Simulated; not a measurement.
Geometry optimisation of `C[B-](C)([NH3+])F`.

```yaml
crystal:
  periodic: [false, false, false]
  atoms:
    - {symbol: C, position_ang: [-1.470313, 0.468807, 0.284205]}
    - {symbol: B, position_ang: [0.068768, 0.396301, -0.203054]}
    - {symbol: C, position_ang: [1.199408, 0.344853, 0.950434]}
    - {symbol: N, position_ang: [0.212687, -1.064679, -1.051879]}
    - {symbol: F, position_ang: [0.368950, 1.327749, -1.232622]}
    - {symbol: H, position_ang: [-1.642654, 1.429035, 0.815021]}
    - {symbol: H, position_ang: [-1.756810, -0.335384, 0.997434]}
    - {symbol: H, position_ang: [-2.196523, 0.445489, -0.559524]}
    - {symbol: H, position_ang: [1.186278, 1.298029, 1.520341]}
    - {symbol: H, position_ang: [2.231239, 0.239174, 0.545490]}
    - {symbol: H, position_ang: [1.046281, -0.465062, 1.697478]}
    - {symbol: H, position_ang: [0.025545, -1.883869, -0.457798]}
    - {symbol: H, position_ang: [1.164827, -1.152764, -1.436205]}
    - {symbol: H, position_ang: [-0.450583, -1.076977, -1.840522]}
basis:
  gaussian: {orbitals: def2-TZVP}
hamiltonian: {xc: pbe0, dispersion: d4}
relax: {f_tol: 0.005, max_steps: 150}
```

```sh
$ dft run in.yaml --threads 4 --pin off --events-out ev --progress --plain
```

Output, abridged:

```
Functional definition: PBE0
mean field -7101.55260304 eV, -260.9772445566 hartree, gradient 4.4e-5 eV, S^2 0.000000; 0 other end points of the search recorded, 0 dependent functions left out
relax step   1: F+E_penalty+E_count = -7101.75294150 eV  Δ(F+E_penalty+E_count) = +0.000e0 eV  max|allowed force component| = 5.623e-1 eV/Å  Δτ_max = 0.0000 Å  (26 SCF iters, accepted)
mean field -7101.59448190 eV, -260.9787835763 hartree, gradient 2.4e-5 eV, S^2 0.000000; 0 other end points of the search recorded, 0 dependent functions left out
relax step   2: F+E_penalty+E_count = -7101.79553804 eV  Δ(F+E_penalty+E_count) = -4.260e-2 eV  max|allowed force component| = 1.459e-1 eV/Å  Δτ_max = 0.0183 Å  (31 SCF iters, accepted)
mean field -7101.59786280 eV, -260.9789078221 hartree, gradient 2.4e-5 eV, S^2 0.000000; 0 other end points of the search recorded, 0 dependent functions left out
relax step   3: F+E_penalty+E_count = -7101.79943597 eV  Δ(F+E_penalty+E_count) = -3.898e-3 eV  max|allowed force component| = 4.919e-2 eV/Å  Δτ_max = 0.0138 Å  (30 SCF iters, accepted)
mean field -7101.59811364 eV, -260.9789170403 hartree, gradient 2.4e-5 eV, S^2 0.000000; 0 other end points of the search recorded, 0 dependent functions left out
relax step   4: F+E_penalty+E_count = -7101.79962557 eV  Δ(F+E_penalty+E_count) = -1.896e-4 eV  max|allowed force component| = 8.321e-3 eV/Å  Δτ_max = 0.0042 Å  (31 SCF iters, accepted)
mean field -7101.59813872 eV, -260.9789179618 hartree, gradient 2.4e-5 eV, S^2 0.000000; 0 other end points of the search recorded, 0 dependent functions left out
relax step   5: F+E_penalty+E_count = -7101.79966184 eV  Δ(F+E_penalty+E_count) = -3.627e-5 eV  max|allowed force component| = 3.973e-3 eV/Å  Δτ_max = 0.0018 Å  (31 SCF iters, accepted)
mean field -7101.59813872 eV, -260.9789179618 hartree, gradient 2.4e-5 eV, S^2 0.000000; 1 other end points of the search recorded, 0 dependent functions left out
Total energy: -7101.79969512 eV, -260.9863250228 hartree
Atom 0 at    -1.460839     0.467673     0.284317 Å, force    -0.001500    -0.000083     0.000496 eV/Å
Atom 1 at     0.067410     0.386387    -0.199337 Å, force     0.000485    -0.003973    -0.002590 eV/Å
Atom 2 at     1.190872     0.344363     0.946150 Å, force     0.001054    -0.000198     0.001108 eV/Å
Atom 3 at     0.211503    -1.061778    -1.046488 Å, force    -0.000773     0.003115     0.003764 eV/Å
Atom 4 at     0.365859     1.310615    -1.222901 Å, force     0.000681     0.000278    -0.002630 eV/Å
Atom 5 at    -1.630288     1.414523     0.805690 Å, force    -0.000368     0.000381     0.000457 eV/Å
Atom 6 at    -1.739333    -0.326925     0.986391 Å, force     0.000019    -0.000268     0.000305 eV/Å
Atom 7 at    -2.173161     0.441039    -0.549694 Å, force    -0.000023    -0.000218    -0.000204 eV/Å
Atom 8 at     1.178059     1.283945     1.506588 Å, force     0.000130     0.000326     0.000598 eV/Å
Atom 9 at     2.205699     0.237383     0.543204 Å, force     0.000129    -0.000210    -0.000168 eV/Å
Atom 10 at     1.036970    -0.456014     1.679336 Å, force    -0.000195    -0.000254     0.000263 eV/Å
Atom 11 at     0.027217    -1.868003    -0.459256 Å, force     0.000266     0.000203    -0.001002 eV/Å
Atom 12 at     1.151540    -1.138474    -1.423279 Å, force     0.000034     0.000470    -0.000210 eV/Å
Atom 13 at    -0.444408    -1.064033    -1.821923 Å, force     0.000061     0.000432    -0.000186 eV/Å
Dipole moment:     0.028737    -1.020298    -0.305256 e Å
```

It took 21 s on 4 threads of a server CPU on a shared host, with 0.51 GiB of host memory at the peak.
